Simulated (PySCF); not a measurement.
Family: (BN)n rings. Gas-phase values, no solvent. Each species was relaxed from one start; no search for lower structures was made at this level. Multiplicities of some members were assumed.

Level of theory: PBE-D3(BJ)/def2-SVP // CAM-B3LYP-D3(BJ)/def2-SVP in PySCF. All candidates: neutral, multiplicity 1. 

```yaml
HOMO: -6.49 eV
HOMO–LUMO gap: 4.27 eV
dipole_moment: 0.00 D
```

Task: Which member has these values?
(A) cyclo-B12N12
(B) cyclo-B9N9
(C) cyclo-B6N6
(D) cyclo-B5N5

Result: C, cyclo-B6N6. The others give cyclo-B12N12: -6.38 eV, 3.99 eV, 0.00 D; cyclo-B5N5: -7.12 eV, 5.82 eV, 0.00 D; cyclo-B9N9: -6.66 eV, 4.62 eV, 0.00 D
